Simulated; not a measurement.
The numbers below are computed, except where a source is named.
Task: Valence configurations of No III (all share [Rn]). Level of theory: scalar-relativistic Kohn-Sham, BLYP, spin-polarised, spherical densities, finite nucleus; open shells are filled with parallel spins first (spin-orbit coupling, left out, can overturn this in heavy ions); Fermi nuclear charge, rms radius 5.9 fm (estimated from 0.836 A^(1/3) + 0.57 fm) (a radial shooting solver on a logarithmic mesh with Libxc functionals). Order these by energy: 5f13 7s1; 5f12 7s2; 5f13.5 7s0.5; 5f12.5 6d1 7s0.5; 5f13 6d1; 5f12 7p2; 5f12 7s1 7p1; 5f14; 5f12.5 7s1.5; 5f13 7p1.

Result: From the lowest, in eV above it: 5f14 0.000; 5f13.5 7s0.5 2.716; 5f13 7s1 6.448; 5f13 6d1 9.135; 5f12.5 7s1.5 11.615; 5f13 7p1 13.103; 5f12.5 6d1 7s0.5 13.530; 5f12 7s2 17.966; 5f12 7s1 7p1 24.684; 5f12 7p2 32.217. NIST lists [Rn] 5f14 as the ground configuration; this level of theory agrees among the configurations tried. The energies are those of spherical high-spin densities, not of single terms.

Time and hardware: 10 timed runs behind this took 0.44 to 0.48 s of wall time each (median 0.46 s), on one thread (processor not recorded).
